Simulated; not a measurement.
Species: Cm. Configuration: [Rn] 5f7 6d1 7s2. All-electron calculation, scalar-relativistic Kohn-Sham, PBE, spin-polarised, spherical densities, finite nucleus; open shells are filled with parallel spins first (spin-orbit coupling, left out, can overturn this in heavy ions); Fermi nuclear charge, rms radius 5.8153 fm. Program: a radial shooting solver on a logarithmic mesh with Libxc functionals.

Local quantities along the radius. ELF = 1/(1 + alpha^2) is the electron localisation function; alpha = (tau - tau_W)/tau_unif compares the Pauli kinetic energy density with that of the uniform gas (summed over spins). tau is taken from the large components.

```
   r/bohr * ELF (the largest magnitude, 1, reaches the edge; | marks zero)
 0.000621 |                                                      *
 0.000869 |                                                      *
 0.001206 |                                                      *
 0.001688 |                                                      *
 0.002362 |                                                      *
 0.003305 |                                                      *
 0.004588 |                                                      *
 0.006421 |                                                    *
 0.008985 |                                               *
  0.01257 |                              *
  0.01745 |                  *
  0.02442 |                         *
  0.03418 |                                       *
  0.04782 |                                   *
  0.06639 |                   *
   0.0929 |                             *
     0.13 |                                    *
   0.1819 |                 *
   0.2525 |                                 *
   0.3534 |                                  *
   0.4945 |                *
    0.692 |                                  *
   0.9606 |                         *
    1.344 |                           *
    1.881 |                          *
    2.632 |           *
    3.654 |                  *
    5.113 |                             *
    7.155 |         *
    10.01 *
```

On this mesh the ELF has minima near r = 0.017, 0.066, 0.18, 0.49, 1.1, 3.1 bohr, which separate the shells, and maxima near 0.040 (0.74), 0.11 (0.69), 0.30 (0.72), 0.69 (0.64), 1.6 (0.55), 5.1 (0.55).

Time and hardware: the calculation behind this took 0.44 s on one thread of Intel Xeon Platinum 8488C. The host was shared, so the time is rough.
